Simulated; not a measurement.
Input file:

```yaml
crystal:
  periodic: [false, false, false]
  atoms:
    - { symbol: W, position_ang: [0.0, 0.0, 0.0] }
    - { symbol: H, position_ang: [0.0, 0.0, 2.07] }
    - { symbol: F, position_ang: [1.85, 0.0, 0.0] }
    - { symbol: F, position_ang: [0.0, 1.85, 0.0] }
    - { symbol: F, position_ang: [-1.85, 0.0, 0.0] }
    - { symbol: H, position_ang: [0.0, -1.72, 0.0] }
    - { symbol: F, position_ang: [0.0, 0.0, -1.85] }
    - { symbol: S, position_ang: [1.7875, 1.8621, 0.8577] }
    - { symbol: H, position_ang: [2.8002, 1.2341, 1.5926] }
    - { symbol: H, position_ang: [0.7102, 0.7399, 2.0854] }
basis:
  gaussian: { orbitals: def2-SVP }
hamiltonian:
  xc: b3lyp
  dispersion: d4
relax:
  f_tol: 0.15
  max_steps: 25
  restrain:
    - { distance: [0, 7], at: 2.42, k: 30.0 }
    - { distance: [9, 1], at: 0.66, k: 30.0 }
    - { distance: [0, 1], at: 2.92, k: 30.0 }
    - { distance: [9, 7], at: 2.6, k: 30.0 }
```

Launched with:

```bash
$ dft run input.yaml --threads 4 --pin off --max-ram 5120MiB --backend cpu --events-out ev --progress --plain --runs-dir out
```

Hardware: 4 threads of Arm Neoverse V2, with other jobs on the host.

Q: Roughly how long does this run take, and how much memory?

A: 40 s, with a peak of 0.34 GiB, for 14 ionic steps.
